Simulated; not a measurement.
Nudged elastic band run: CH₆OSSi₂

Input file:

```yaml
crystal:
  periodic: [false, false, false]
  atoms:
    - { symbol: S, position_ang: [-0.719706, 2.146984, -0.149272] }
    - { symbol: C, position_ang: [0.481394, 0.819173, 0.254385] }
    - { symbol: O, position_ang: [0.054152, -0.051713, 1.317814] }
    - { symbol: Si, position_ang: [-0.613024, -1.440728, 0.538975] }
    - { symbol: Si, position_ang: [0.526922, -0.443596, -1.244655] }
    - { symbol: H, position_ang: [-0.689609, 2.753694, 1.074225] }
    - { symbol: H, position_ang: [1.448809, 1.279621, 0.543101] }
    - { symbol: H, position_ang: [-0.114035, -2.693098, 1.204438] }
    - { symbol: H, position_ang: [-2.118053, -1.476453, 0.518442] }
    - { symbol: H, position_ang: [1.919188, -0.952364, -1.504787] }
    - { symbol: H, position_ang: [-0.110637, 0.00148, -2.532266] }
basis:
  gaussian: { orbitals: def2-SVP }
hamiltonian:
  xc: pbe
  dispersion: d4
neb:
  order_check: false
  images: 9
  f_tol: 0.05
  max_iterations: 60
  final_atoms:
    - { symbol: S, position_ang: [-0.59557304, 2.57525028, -0.58791694] }
    - { symbol: C, position_ang: [0.37924084, 1.30658343, -0.19976416] }
    - { symbol: O, position_ang: [0.3943652, -0.63187024, 1.91012105] }
    - { symbol: Si, position_ang: [-0.36434642, -1.47074203, 0.66835176] }
    - { symbol: Si, position_ang: [0.39942982, -0.24312637, -1.23078085] }
    - { symbol: H, position_ang: [-0.4661049, 3.42052351, 0.51601753] }
    - { symbol: H, position_ang: [0.65763765, 0.25546151, 1.53654814] }
    - { symbol: H, position_ang: [0.05454362, -2.91563208, 0.66644136] }
    - { symbol: H, position_ang: [-1.87197058, -1.41677566, 0.72497088] }
    - { symbol: H, position_ang: [1.84810846, -0.58593194, -1.45467295] }
    - { symbol: H, position_ang: [-0.36992964, -0.35074041, -2.52891581] }
  initial_path:
    images:
      - { positions_ang: [[-0.719706, 2.146984, -0.149272], [0.481394, 0.819173, 0.254385], [0.054152, -0.051713, 1.317814], [-0.613024, -1.440728, 0.538975], [0.526922, -0.443596, -1.244655], [-0.689609, 2.753694, 1.074225], [1.448809, 1.279621, 0.543101], [-0.114035, -2.693098, 1.204438], [-2.118053, -1.476453, 0.518442], [1.919188, -0.952364, -1.504787], [-0.110637, 0.00148, -2.532266]] }
      - { positions_ang: [[-0.71159033, 2.15382525, -0.15973222], [0.48182876, 0.82842547, 0.21669956], [0.06527535, -0.03525718, 1.29624867], [-0.57772132, -1.41341234, 0.52430992], [0.52422878, -0.45462245, -1.25503996], [-0.68444004, 2.7565305, 1.06293099], [1.36873744, 1.20089256, 0.67512588], [-0.07392157, -2.66282786, 1.17443493], [-2.09189527, -1.42763228, 0.52344051], [1.9125167, -0.96309834, -1.51473062], [-0.14761749, -0.03982333, -2.52328766]] }
      - { positions_ang: [[-0.70347467, 2.1606665, -0.17019245], [0.48226352, 0.83767794, 0.17901412], [0.0763987, -0.01880136, 1.27468333], [-0.54241864, -1.38609669, 0.50964484], [0.52153556, -0.46564889, -1.26542492], [-0.67927108, 2.75936699, 1.05163699], [1.28866588, 1.12216413, 0.80715076], [-0.03380814, -2.63255773, 1.14443186], [-2.06573753, -1.37881155, 0.52843903], [1.90584539, -0.97383268, -1.52467423], [-0.18459798, -0.08112666, -2.51430933]] }
      - { positions_ang: [[-0.695359, 2.16750775, -0.18065267], [0.48269828, 0.84693041, 0.14132869], [0.08752205, -0.00234555, 1.253118], [-0.50711596, -1.35878103, 0.49497976], [0.51884233, -0.47667534, -1.27580989], [-0.67410212, 2.76220349, 1.04034298], [1.20859431, 1.04343569, 0.93917564], [0.00630529, -2.60228759, 1.1144288], [-2.0395798, -1.32999083, 0.53343754], [1.89917409, -0.98456702, -1.53461785], [-0.22157848, -0.12242999, -2.50533099]] }
      - { positions_ang: [[-0.68724333, 2.174349, -0.1911129], [0.48313304, 0.85618289, 0.10364325], [0.0986454, 0.01411027, 1.23155267], [-0.47181328, -1.33146538, 0.48031468], [0.51614911, -0.48770179, -1.28619485], [-0.66893317, 2.76503999, 1.02904898], [1.12852275, 0.96470725, 1.07120052], [0.04641873, -2.57201745, 1.08442573], [-2.01342207, -1.2811701, 0.53843605], [1.89250278, -0.99530136, -1.54456147], [-0.25855897, -0.16373332, -2.49635266]] }
      - { positions_ang: [[-0.67912767, 2.18119025, -0.20157312], [0.4835678, 0.86543536, 0.06595781], [0.10976875, 0.03056609, 1.20998734], [-0.4365106, -1.30414972, 0.4656496], [0.51345589, -0.49872824, -1.29657981], [-0.66376421, 2.76787649, 1.01775497], [1.04845119, 0.88597881, 1.2032254], [0.08653216, -2.54174732, 1.05442266], [-1.98726434, -1.23234938, 0.54343457], [1.88583148, -1.0060357, -1.55450508], [-0.29553946, -0.20503664, -2.48737432]] }
      - { positions_ang: [[-0.66241674, 2.26000226, -0.27884189], [0.46270241, 0.95366497, 0.01281341], [0.16668804, -0.10192118, 1.35001408], [-0.42207776, -1.33746819, 0.50619003], [0.49065068, -0.44760786, -1.28342002], [-0.62423235, 2.89840589, 0.91740748], [0.97028848, 0.75987535, 1.26988995], [0.08013445, -2.61652427, 0.9768264], [-1.96420558, -1.26923464, 0.57974183], [1.87828687, -0.92201494, -1.53453866], [-0.31041749, -0.2341774, -2.49568262]] }
      - { positions_ang: [[-0.64570582, 2.33881426, -0.35611065], [0.44183702, 1.04189459, -0.04033098], [0.22360733, -0.23440844, 1.49004082], [-0.40764493, -1.37078665, 0.54673046], [0.46784546, -0.39648749, -1.27026023], [-0.58470048, 3.0289353, 0.81705999], [0.89212577, 0.63377189, 1.3365545], [0.07373674, -2.69130122, 0.89923014], [-1.94114683, -1.30611989, 0.61604909], [1.87074227, -0.83799419, -1.51457223], [-0.32529553, -0.26331815, -2.50399092]] }
      - { positions_ang: [[-0.62899489, 2.41762627, -0.43337941], [0.42097162, 1.1301242, -0.09347537], [0.28052662, -0.36689571, 1.63006756], [-0.39321209, -1.40410511, 0.58727089], [0.44504025, -0.34536712, -1.25710043], [-0.54516862, 3.1594647, 0.7167125], [0.81396307, 0.50766843, 1.40321904], [0.06733904, -2.76607817, 0.82163388], [-1.91808808, -1.34300515, 0.65235635], [1.86319766, -0.75397344, -1.4946058], [-0.34017357, -0.29245891, -2.51229922]] }
      - { positions_ang: [[-0.61228397, 2.49643827, -0.51064818], [0.40010623, 1.21835382, -0.14661977], [0.33744591, -0.49938298, 1.7700943], [-0.37877926, -1.43742357, 0.62781133], [0.42223503, -0.29424675, -1.24394064], [-0.50563676, 3.28999411, 0.61636502], [0.73580036, 0.38156497, 1.46988359], [0.06094133, -2.84085513, 0.74403762], [-1.89502933, -1.37989041, 0.68866362], [1.85565306, -0.66995269, -1.47463938], [-0.3550516, -0.32159966, -2.52060752]] }
      - { positions_ang: [[-0.59557304, 2.57525028, -0.58791694], [0.37924084, 1.30658343, -0.19976416], [0.3943652, -0.63187024, 1.91012105], [-0.36434642, -1.47074203, 0.66835176], [0.39942982, -0.24312637, -1.23078085], [-0.4661049, 3.42052351, 0.51601753], [0.65763765, 0.25546151, 1.53654814], [0.05454362, -2.91563208, 0.66644136], [-1.87197058, -1.41677566, 0.72497088], [1.84810846, -0.58593194, -1.45467295], [-0.36992964, -0.35074041, -2.52891581]] }
```

Run as:

```bash
$ dft run input.yaml --threads 2 --pin off --max-ram 3072MiB --backend cpu --events-out ev --progress --plain --runs-dir out
```

Output, in part (warnings, iteration lines, the closing report on the highest movable image, with atoms numbered from 0):

```
NEB end point (image 0): max|allowed force component| = 1.046e-2 eV/Å (the criterion of neb.relax_end_points is 1.000e-2)
NEB end point (image 10): max|allowed force component| = 1.014e-2 eV/Å (the criterion of neb.relax_end_points is 1.000e-2)
NEB iter   1: max|band force component| = 4.014e0 eV/Å  barrier→ = 3.6263 eV  barrier← = 2.0747 eV  Δτ_max = 0.2000 Å  (307 SCF iters)
NEB iter   2: max|band force component| = 2.549e0 eV/Å  barrier→ = 2.6893 eV  barrier← = 1.1377 eV  Δτ_max = 0.1991 Å  (294 SCF iters)
NEB iter   3: max|band force component| = 2.328e0 eV/Å  barrier→ = 2.2296 eV  barrier← = 0.6781 eV  Δτ_max = 0.1994 Å  (301 SCF iters)
NEB iter   4: max|band force component| = 1.466e0 eV/Å  barrier→ = 2.0110 eV  barrier← = 0.4594 eV  Δτ_max = 0.1994 Å  (266 SCF iters)
NEB iter   5: max|band force component| = 8.145e-1 eV/Å  barrier→ = 1.8663 eV  barrier← = 0.3148 eV  Δτ_max = 0.1458 Å  (287 SCF iters)
NEB iter   6: max|band force component| = 4.532e-1 eV/Å  barrier→ = 1.8632 eV  barrier← = 0.3117 eV  CI = image 6  Δτ_max = 0.1762 Å  (267 SCF iters)
NEB iter   7: max|band force component| = 7.405e-1 eV/Å  barrier→ = 1.8927 eV  barrier← = 0.3412 eV  CI = image 6  Δτ_max = 0.0863 Å  (286 SCF iters)
NEB iter   8: max|band force component| = 4.599e-1 eV/Å  barrier→ = 1.8732 eV  barrier← = 0.3216 eV  CI = image 6  Δτ_max = 0.0412 Å  (273 SCF iters)
NEB iter   9: max|band force component| = 1.641e-1 eV/Å  barrier→ = 1.8691 eV  barrier← = 0.3175 eV  CI = image 6  Δτ_max = 0.0239 Å  (266 SCF iters)
NEB iter  10: max|band force component| = 8.237e-2 eV/Å  barrier→ = 1.8668 eV  barrier← = 0.3152 eV  CI = image 6  Δτ_max = 0.0432 Å  (261 SCF iters)
NEB iter  11: max|band force component| = 9.393e-2 eV/Å  barrier→ = 1.8649 eV  barrier← = 0.3133 eV  CI = image 6  Δτ_max = 0.0216 Å  (262 SCF iters)
NEB iter  12: max|band force component| = 6.570e-2 eV/Å  barrier→ = 1.8637 eV  barrier← = 0.3122 eV  CI = image 6  Δτ_max = 0.0216 Å  (265 SCF iters)
NEB iter  13: max|band force component| = 4.548e-2 eV/Å  barrier→ = 1.8629 eV  barrier← = 0.3114 eV  CI = image 6  Δτ_max = 0.0432 Å  (271 SCF iters)
NEB iter  14: max|band force component| = 1.028e-1 eV/Å  barrier→ = 1.8613 eV  barrier← = 0.3097 eV  CI = image 6  Δτ_max = 0.0868 Å  (32 SCF iters)
NEB iter  15: max|band force component| = 9.924e-2 eV/Å  barrier→ = 1.8592 eV  barrier← = 0.3076 eV  CI = image 6  Δτ_max = 0.0862 Å  (274 SCF iters)
NEB iter  16: max|band force component| = 1.390e-1 eV/Å  barrier→ = 1.8574 eV  barrier← = 0.3058 eV  CI = image 6  Δτ_max = 0.0432 Å  (277 SCF iters)
NEB iter  17: max|band force component| = 1.048e-1 eV/Å  barrier→ = 1.8560 eV  barrier← = 0.3045 eV  CI = image 6  Δτ_max = 0.0431 Å  (270 SCF iters)
NEB iter  18: max|band force component| = 1.279e-1 eV/Å  barrier→ = 1.8545 eV  barrier← = 0.3029 eV  CI = image 6  Δτ_max = 0.0216 Å  (278 SCF iters)
NEB iter  19: max|band force component| = 8.636e-2 eV/Å  barrier→ = 1.8536 eV  barrier← = 0.3020 eV  CI = image 6  Δτ_max = 0.0216 Å  (274 SCF iters)
NEB iter  20: max|band force component| = 7.686e-2 eV/Å  barrier→ = 1.8527 eV  barrier← = 0.3012 eV  CI = image 6  Δτ_max = 0.0216 Å  (275 SCF iters)
NEB iter  21: max|band force component| = 8.029e-2 eV/Å  barrier→ = 1.8522 eV  barrier← = 0.3007 eV  CI = image 6  Δτ_max = 0.0216 Å  (266 SCF iters)
NEB iter  22: max|band force component| = 6.486e-2 eV/Å  barrier→ = 1.8521 eV  barrier← = 0.3006 eV  CI = image 6  Δτ_max = 0.0430 Å  (267 SCF iters)
NEB iter  23: max|band force component| = 5.842e-2 eV/Å  barrier→ = 1.8522 eV  barrier← = 0.3006 eV  CI = image 6  Δτ_max = 0.0431 Å  (276 SCF iters)
NEB iter  24: max|band force component| = 6.270e-2 eV/Å  barrier→ = 1.8522 eV  barrier← = 0.3006 eV  CI = image 6  Δτ_max = 0.0216 Å  (266 SCF iters)
NEB iter  25: max|band force component| = 6.796e-2 eV/Å  barrier→ = 1.8521 eV  barrier← = 0.3006 eV  CI = image 6  Δτ_max = 0.0108 Å  (257 SCF iters)
NEB iter  26: max|band force component| = 7.025e-2 eV/Å  barrier→ = 1.8521 eV  barrier← = 0.3006 eV  CI = image 6  Δτ_max = 0.0054 Å  (260 SCF iters)
NEB iter  27: max|band force component| = 5.555e-2 eV/Å  barrier→ = 1.8521 eV  barrier← = 0.3006 eV  CI = image 6  Δτ_max = 0.0108 Å  (248 SCF iters)
NEB iter  28: max|band force component| = 6.337e-2 eV/Å  barrier→ = 1.8521 eV  barrier← = 0.3006 eV  CI = image 6  Δτ_max = 0.0216 Å  (257 SCF iters)
NEB iter  29: max|band force component| = 9.847e-2 eV/Å  barrier→ = 1.8521 eV  barrier← = 0.3006 eV  CI = image 6  Δτ_max = 0.0215 Å  (247 SCF iters)
NEB iter  30: max|band force component| = 1.262e-1 eV/Å  barrier→ = 1.8521 eV  barrier← = 0.3006 eV  CI = image 6  Δτ_max = 0.0433 Å  (241 SCF iters)
NEB iter  31: max|band force component| = 1.320e-1 eV/Å  barrier→ = 1.8521 eV  barrier← = 0.3006 eV  CI = image 6  Δτ_max = 0.0431 Å  (245 SCF iters)
NEB iter  32: max|band force component| = 1.323e-1 eV/Å  barrier→ = 1.8521 eV  barrier← = 0.3006 eV  CI = image 6  Δτ_max = 0.0439 Å  (249 SCF iters)
NEB iter  33: max|band force component| = 1.214e-1 eV/Å  barrier→ = 1.8521 eV  barrier← = 0.3006 eV  CI = image 6  Δτ_max = 0.0430 Å  (246 SCF iters)
NEB iter  34: max|band force component| = 1.352e-1 eV/Å  barrier→ = 1.8521 eV  barrier← = 0.3006 eV  CI = image 6  Δτ_max = 0.0215 Å  (248 SCF iters)
NEB iter  35: max|band force component| = 1.545e-1 eV/Å  barrier→ = 1.8521 eV  barrier← = 0.3006 eV  CI = image 6  Δτ_max = 0.0216 Å  (243 SCF iters)
NEB iter  36: max|band force component| = 1.941e-1 eV/Å  barrier→ = 1.8521 eV  barrier← = 0.3006 eV  CI = image 6  Δτ_max = 0.0216 Å  (241 SCF iters)
NEB iter  37: max|band force component| = 2.345e-1 eV/Å  barrier→ = 1.8521 eV  barrier← = 0.3006 eV  CI = image 6  Δτ_max = 0.0433 Å  (237 SCF iters)
NEB iter  38: max|band force component| = 3.139e-1 eV/Å  barrier→ = 1.8521 eV  barrier← = 0.3006 eV  CI = image 6  Δτ_max = 0.0858 Å  (240 SCF iters)
NEB iter  39: max|band force component| = 2.225e-1 eV/Å  barrier→ = 1.8521 eV  barrier← = 0.3006 eV  CI = image 6  Δτ_max = 0.0853 Å  (247 SCF iters)
NEB iter  40: max|band force component| = 1.943e-1 eV/Å  barrier→ = 1.8521 eV  barrier← = 0.3006 eV  CI = image 6  Δτ_max = 0.0894 Å  (249 SCF iters)
NEB iter  41: max|band force component| = 1.714e-1 eV/Å  barrier→ = 1.8521 eV  barrier← = 0.3006 eV  CI = image 6  Δτ_max = 0.0893 Å  (244 SCF iters)
NEB iter  42: max|band force component| = 4.229e-1 eV/Å  barrier→ = 1.8521 eV  barrier← = 0.3006 eV  CI = image 6  Δτ_max = 0.0434 Å  (243 SCF iters)
NEB iter  43: max|band force component| = 3.281e-1 eV/Å  barrier→ = 1.8521 eV  barrier← = 0.3006 eV  CI = image 6  Δτ_max = 0.0435 Å  (240 SCF iters)
NEB iter  44: max|band force component| = 1.762e-1 eV/Å  barrier→ = 1.8521 eV  barrier← = 0.3006 eV  CI = image 6  Δτ_max = 0.0433 Å  (242 SCF iters)
NEB iter  45: max|band force component| = 1.064e-1 eV/Å  barrier→ = 1.8521 eV  barrier← = 0.3006 eV  CI = image 6  Δτ_max = 0.0432 Å  (243 SCF iters)
NEB iter  46: max|band force component| = 9.644e-2 eV/Å  barrier→ = 1.8521 eV  barrier← = 0.3006 eV  CI = image 6  Δτ_max = 0.0432 Å  (242 SCF iters)
NEB iter  47: max|band force component| = 7.499e-2 eV/Å  barrier→ = 1.8521 eV  barrier← = 0.3006 eV  CI = image 6  Δτ_max = 0.0432 Å  (239 SCF iters)
NEB iter  48: max|band force component| = 1.059e-1 eV/Å  barrier→ = 1.8521 eV  barrier← = 0.3006 eV  CI = image 6  Δτ_max = 0.0216 Å  (238 SCF iters)
NEB iter  49: max|band force component| = 3.110e-1 eV/Å  barrier→ = 1.8521 eV  barrier← = 0.3006 eV  CI = image 6  Δτ_max = 0.0108 Å  (231 SCF iters)
NEB iter  50: max|band force component| = 1.376e-1 eV/Å  barrier→ = 1.8521 eV  barrier← = 0.3006 eV  CI = image 6  Δτ_max = 0.0216 Å  (232 SCF iters)
NEB iter  51: max|band force component| = 3.740e-1 eV/Å  barrier→ = 1.8521 eV  barrier← = 0.3006 eV  CI = image 6  Δτ_max = 0.0109 Å  (233 SCF iters)
NEB iter  52: max|band force component| = 5.324e-2 eV/Å  barrier→ = 1.8521 eV  barrier← = 0.3006 eV  CI = image 6  Δτ_max = 0.0216 Å  (215 SCF iters)
NEB iter  53: max|band force component| = 3.821e-2 eV/Å  barrier→ = 1.8521 eV  barrier← = 0.3006 eV  CI = image 6  Δτ_max = 0.0000 Å  (658 SCF iters)
Total energy: -29743.29298448 eV, -1093.0458564517 hartree
Atom 0 at    -0.384968     2.591110    -0.487941 Å, force    -0.000081     0.000024    -0.000027 eV/Å
Atom 1 at     0.352447     1.147728    -0.144387 Å, force     0.000258    -0.000025    -0.000146 eV/Å
Atom 2 at     0.239613    -0.419225     1.825052 Å, force     0.000007    -0.000296     0.000058 eV/Å
Atom 3 at    -0.418343    -1.491318     0.781022 Å, force    -0.000286     0.000268    -0.000152 eV/Å
Atom 4 at     0.403994    -0.375317    -1.233976 Å, force     0.000253     0.000105     0.000085 eV/Å
Atom 5 at    -0.393284     3.192861     0.759582 Å, force     0.000001    -0.000005     0.000004 eV/Å
Atom 6 at     0.517221     0.644952     0.999882 Å, force    -0.000081     0.000031    -0.000098 eV/Å
Atom 7 at     0.072516    -2.916596     0.856101 Å, force    -0.000071     0.000070     0.000018 eV/Å
Atom 8 at    -1.924511    -1.520678     0.640167 Å, force    -0.000029    -0.000240     0.000286 eV/Å
Atom 9 at     1.868425    -0.691228    -1.402490 Å, force     0.000061     0.000127    -0.000075 eV/Å
Atom 10 at    -0.267708    -0.219288    -2.572612 Å, force    -0.000032    -0.000059     0.000045 eV/Å
Dipole moment:    -0.130445     0.623501    -0.473700 e Å
```

The forces met the threshold. The band force fell under the threshold earlier too, but the program's further tests of the path sent the band on. The profile has 2 maxima (images 2, 6) with wells between them (image 4): this band takes more than one step, which may be the mechanism or a detour left from its start path. Neighbouring images differ by up to 1.3 eV, so the band resolves the path poorly. A vibrational analysis at the climbing image gives one clearly imaginary mode, 740i cm⁻¹: a first-order saddle point. The orbitals stay closed-shell, which can raise the energy where a bond breaks towards radicals; this wasn't checked here.

Final band (atoms are numbered from 1 in the order of the input):

```json
{"image": "0", "path coordinate (Å)": "0.00", "energy (eV)": "0.00", "C2–O3 (Å)": "1.44", "C2–H7 (Å)": "1.11", "O3–H7 (Å)": "2.08"}
{"image": "1", "path coordinate (Å)": "0.73", "energy (eV)": "0.40", "C2–O3 (Å)": "1.56", "C2–H7 (Å)": "1.09", "O3–H7 (Å)": "2.02"}
{"image": "2", "path coordinate (Å)": "1.46", "energy (eV)": "1.72", "C2–O3 (Å)": "2.36", "C2–H7 (Å)": "1.09", "O3–H7 (Å)": "2.08"}
{"image": "3", "path coordinate (Å)": "2.18", "energy (eV)": "1.72", "C2–O3 (Å)": "2.98", "C2–H7 (Å)": "1.11", "O3–H7 (Å)": "2.26"}
{"image": "4", "path coordinate (Å)": "2.92", "energy (eV)": "1.69", "C2–O3 (Å)": "3.03", "C2–H7 (Å)": "1.11", "O3–H7 (Å)": "2.30"}
{"image": "5", "path coordinate (Å)": "3.65", "energy (eV)": "1.73", "C2–O3 (Å)": "2.83", "C2–H7 (Å)": "1.12", "O3–H7 (Å)": "1.96"}
{"image": "6", "path coordinate (Å)": "4.38", "energy (eV)": "1.85", "C2–O3 (Å)": "2.52", "C2–H7 (Å)": "1.26", "O3–H7 (Å)": "1.37"}
{"image": "7", "path coordinate (Å)": "4.65", "energy (eV)": "1.71", "C2–O3 (Å)": "2.54", "C2–H7 (Å)": "1.53", "O3–H7 (Å)": "1.10"}
{"image": "8", "path coordinate (Å)": "4.92", "energy (eV)": "1.59", "C2–O3 (Å)": "2.67", "C2–H7 (Å)": "1.77", "O3–H7 (Å)": "1.02"}
{"image": "9", "path coordinate (Å)": "5.19", "energy (eV)": "1.56", "C2–O3 (Å)": "2.79", "C2–H7 (Å)": "1.95", "O3–H7 (Å)": "1.00"}
{"image": "10", "path coordinate (Å)": "5.46", "energy (eV)": "1.55", "C2–O3 (Å)": "2.87", "C2–H7 (Å)": "2.05", "O3–H7 (Å)": "1.00"}
```

Time of the run: 19 min on 2 threads of Arm Neoverse V1 (shared host), peak memory 0.16 GiB.
